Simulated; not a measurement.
Results of a calculation; reference values are marked as such.
Exchange energies: the exact (Fock) value of the Kohn-Sham orbitals and density-functional approximations, as 100 (|E| - |E exact|)/|E exact|, negative where the magnitude is too small. Species: Re [Xe] 4f14 5d5 6s2; Pu26+ [Xe] 4f14; No2+ [Rn] 5f14. Level of theory: non-relativistic Kohn-Sham, PBE, spin-polarised, spherical densities, point nucleus (a radial shooting solver on a logarithmic mesh with Libxc functionals). Every spin shell is full or empty, so the densities are truly spherical. Functionals are evaluated on that one density, not self-consistently.

functional             Re     Pu26+      No2+
exact (hartree)  -309.923  -421.263  -511.509
LDA                 -3.81     -3.74     -3.36
PBE                 -0.24     -0.37     -0.29
PBEsol              -1.74     -1.78     -1.59
revPBE              -0.15     -0.28     -0.23
RPBE                -0.11     -0.25     -0.20
OPTX                +1.92     +1.99     +2.22
AM05                -3.61     -3.53     -3.21
SOGGA               -1.75     -1.79     -1.59
r2SCAN              -0.09     -0.24     -0.21

Time and hardware: 3 timed runs behind this needed 0.35 to 0.5 s of wall time each, on one thread (processor not recorded).
